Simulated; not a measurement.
BH7OSSi2 (`[SiH3]O[SiH2]BS`). Total charge 0; spin multiplicity 1.

```xyz
12

Si   -1.708    0.197   -1.426
O    -0.466   -0.021   -0.382
Si    0.756    0.792    0.374
B     1.737   -0.501    1.542
S     1.238   -2.186    1.620
H    -1.201    0.659   -2.745
H    -2.400   -1.105   -1.586
H    -2.661    1.206   -0.893
H     0.177    1.916    1.166
H     1.654    1.391   -0.656
H     2.675   -0.216    2.224
H     0.200   -2.132    0.761
```

Task: What are the harmonic wavenumbers in cm⁻¹ at PBE0-D4/def2-TZVP (finite differences of forces, unscaled)? (Estimate.)

Result: the program gave: 36, 46, 61, 111, 127, 312, 373, 538, 578, 640, 715, 738, 753, 776, 817, 877, 929, 939, 953, 957, 986, 1070, 1103, 2188, 2190, 2223, 2224, 2240, 2640, 2665.

Task: Is this a minimum?

Result: Yes, all 30 modes are real.

Task: Give the ideal-gas thermochemistry at 298.15 K and 1 bar (rigid rotor, harmonic oscillator; point group Cs, symmetry number 1).

Result: Zero-point energy 184.2 kJ/mol; H(298) − E = 209.8 kJ/mol; entropy 401.9 J/(mol·K), of which translation 168.8, rotation 119.9, vibration 113.3; G(298) − E = 90.0 kJ/mol. Modes under 100 cm⁻¹ are hindered rotations or soft bends, so the harmonic entropy is rough.

Task: And at 400, 500, 600, 800 and 1000 K?

Result: 
```
T (K)  H − E (kJ/mol)  S (J/mol/K)  G − E (kJ/mol)
  400           224.5        444.0            46.9
  500           241.2        481.3             0.6
  600           259.8        515.1           -49.3
  800           301.0        574.2          -158.4
 1000           346.1        624.5          -278.4
```

Wall times of runs on this molecule (12 atoms): PBE0-D4/def2-TZVP relaxation, 37 s; PBE0-D4/def2-TZVP vibrational analysis, 3.4 min. They ran on 4 threads of Arm Neoverse V1. The hosts were shared, and the program was a development build.
